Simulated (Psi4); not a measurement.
Cl₂Sr (SMILES [Cl][Sr][Cl]), singlet, geometry from GFN2-xTB (such geometries of metal compounds can be far from the true shape) (core potentials on Sr).

Input for Psi4:
```
memory 2 GB

molecule mol {
0 1
  Sr    0.291224   -0.610948    0.120886
  Cl    1.080314    1.073658   -1.546550
  Cl   -1.731286    0.291991    1.276334
}

set basis def2-tzvp
set reference rks
set scf_type pk
set puream true
set d_convergence 1e-8
set dft_radial_points 99
set dft_spherical_points 590

energy('wb97x-v')
print_variables()
```

Estimate the dipole moment that WB97X-V/def2-TZVP run with Psi4 returns for this input.

8.83 D

Predict the number of basis functions from WB97X-V/def2-TZVP.

107

Give the nuclear repulsion energy at the level WB97X-V/def2-TZVP.

109.6872 Eh

Estimate the total energy that WB97X-V/def2-TZVP returns for this input.

-951.156952 Ha

Roughly what does it cost on one core?

roughly 50 core-seconds.
